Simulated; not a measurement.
A set of 12 reactions (redistribution), with CCSD(T)/CBS values in kJ/mol:

| reaction | ΔE |
| --- | --- |
| `[SiH3][GeH2][SiH3]` + `[SiH3][GeH2][GeH2][SiH2][GeH3]` → `[SiH3][GeH2][SiH2][GeH2][SiH3]` + `[GeH3][SiH2][GeH3]` | 14.8 |
| `[SiH3][GeH2][SiH3]` + `[AlH2][B]([SiH3])O[SiH3]` → `[AlH2][B]([SiH3])[SiH3]` + `[SiH3][O][GeH2][SiH3]` | 104.5 |
| `[F][Nb]([F])(=[S])[Cl]` + `[CH3][GeH]([CH3])[Cl]` → `[CH3][Nb]([F])(=[S])[Cl]` + `[CH3][GeH]([F])[Cl]` | 87.5 |
| `[F][Ti]([F])([SH])[Cl]` + `OC([SiH3])Cl` → `[F][Ti]([SH])([Cl])[Cl]` + `OC(F)[SiH3]` | 26.0 |
| `C=[N][SbH][OH]` + `[CH3][SnH]([OH])[Br]` → `[OH][SbH][Br]` + `C=[N][SnH]([CH3])[OH]` | 26.1 |
| `C[CH2][InH][OH]` + `[OH][SnH2][F]` → `[OH][InH][OH]` + `C[CH2][SnH2][F]` | -19.8 |
| `C=C[O][AlH][SnH3]` + `[SiH3][InH2]` → `[SiH3][AlH][SnH3]` + `C=C[O][InH2]` | 105.4 |
| `C=C[SiH](C)S` + `[CH3][AlH][CH2][GeH3]` → `[CH3][AlH][SiH](C)S` + `C=C[CH2][GeH3]` | 52.6 |
| `C[CH]([AlH2])[GeH3]` + `F[SiH](Cl)C#C[SiH2]Cl` → `F[SiH](Cl)C#[C][GeH3]` + `C[CH]([AlH2])[SiH2]Cl` | -24.6 |
| `[SiH3][GeH2][SiH2][GeH2][SiH2][GeH3]` + `[GeH3][GeH2][GeH2][GeH3]` → `[SiH3][GeH2][GeH2][GeH3]` + `[GeH3][SiH2][GeH2][SiH2][GeH2][GeH3]` | -0.8 |
| `C[Si](F)(F)[GeH3]` + `O[SiH2]C#C[SiH3]` → `O[SiH2]C#[C][GeH3]` + `C[Si](F)(F)[SiH3]` | 34.4 |
| `C[O][SnH]([F])[Cl]` + `CNBS` → `C[NH][SnH]([F])[Cl]` + `COBS` | 16.5 |

Calculated with an electronic-structure code (gas phase, PBE0-D4/def2-TZVP geometries, no zero-point term in ΔE). CBS: MP2 limit from def2 TZ/QZ plus the TZ coupled-cluster correction, frozen cores. This one scheme is used for every species. Functionals use def2-TZVPP. Elements past krypton have def2 core potentials. For Br, Ge, In, Nb, Sb, Sn, Ti outer-core shells are correlated without core-valence functions, which leaves a few kJ/mol of doubt a bond. Scalar relativity is left out up to krypton. Each species was taken in one conformer, which may not be the lowest. Close contacts that the SMILES don't draw, and that count in the energies: Cl···Al 2.56 Å in `C[CH]([AlH2])[SiH2]Cl`.

Give the mean, mean absolute and largest difference (level minus CCSD(T)/CBS, kJ/mol) for: PBE-D4, PBE0-D4, ωB97M-V, B2PLYP, PBE0, MP2/def2-TZVPP, SCS-MP2/def2-TZVPP, CCSD/def2-TZVPP, CCSD(T)/def2-TZVPP, MP2/def2-QZVPP, SCS-MP2/def2-QZVPP, HF/CBS(def2), MP2/CBS(def2), CCSD/CBS(def2). (An estimate is asked.)

The program gave:
```json
{"level": "PBE-D4", "mean": "-0.5", "mean absolute": "6.0", "largest": "-16.1"}
{"level": "PBE0-D4", "mean": "-0.4", "mean absolute": "3.7", "largest": "-12.0"}
{"level": "ωB97M-V", "mean": "2.4", "mean absolute": "3.9", "largest": "11.6"}
{"level": "B2PLYP", "mean": "1.2", "mean absolute": "2.0", "largest": "6.6"}
{"level": "PBE0", "mean": "-0.2", "mean absolute": "3.7", "largest": "-13.1"}
{"level": "MP2/def2-TZVPP", "mean": "1.2", "mean absolute": "3.0", "largest": "8.2"}
{"level": "SCS-MP2/def2-TZVPP", "mean": "0.5", "mean absolute": "2.8", "largest": "7.8"}
{"level": "CCSD/def2-TZVPP", "mean": "0.0", "mean absolute": "2.7", "largest": "7.3"}
{"level": "CCSD(T)/def2-TZVPP", "mean": "-0.3", "mean absolute": "1.9", "largest": "-4.2"}
{"level": "MP2/def2-QZVPP", "mean": "1.4", "mean absolute": "2.3", "largest": "7.5"}
{"level": "SCS-MP2/def2-QZVPP", "mean": "0.7", "mean absolute": "2.2", "largest": "-6.8"}
{"level": "HF/CBS(def2)", "mean": "-0.3", "mean absolute": "6.5", "largest": "-26.0"}
{"level": "MP2/CBS(def2)", "mean": "1.5", "mean absolute": "2.2", "largest": "7.7"}
{"level": "CCSD/CBS(def2)", "mean": "0.3", "mean absolute": "1.5", "largest": "4.2"}
```

The largest T1 diagnostic in the set is 0.026, for `[F][Ti]([SH])([Cl])[Cl]` (customary mark 0.02).

CCSD(T)/CBS is a level of theory with its own doubt, and the functionals carry their triple-zeta basis error, so these figures describe this set and don't rank the functionals.

Wall-clock times of runs on species here (5 to 20 atoms): PBE-D4/def2-TZVPP single point (47 runs), 1.3 to 24 s each on 2 to 6 threads, plus one NVIDIA H100 GPU for 8 of the runs; B97M-V/def2-TZVPP single point (38 runs), 2.3 to 21 s each on 2 to 6 threads, plus one NVIDIA H100 GPU for 7 of the runs; wB97M-V/def2-TZVPP single point (47 runs), 3.1 to 31 s each on 2 to 6 threads, plus one NVIDIA H100 GPU for 8 of the runs; CCSD(T)/def2-QZVPP single point (3 runs), 6.5 s to 2.8 min each on one NVIDIA H100 GPU, with 2 threads; PBE0-D4/def2-TZVP relaxation (47 runs), 11 s to 1.7 min each on 2 to 6 threads, plus one NVIDIA H100 GPU for 11 of the runs; PBE0-D4/def2-TZVP vibrational analysis (34 runs), 37 s to 6.3 min each on 2 to 4 threads, plus one NVIDIA H100 GPU for 5 of the runs. They ran on various AMD EPYC, Arm Neoverse and Intel Xeon processors (where recorded). Some hosts and some GPUs were shared, and the program was a development build.
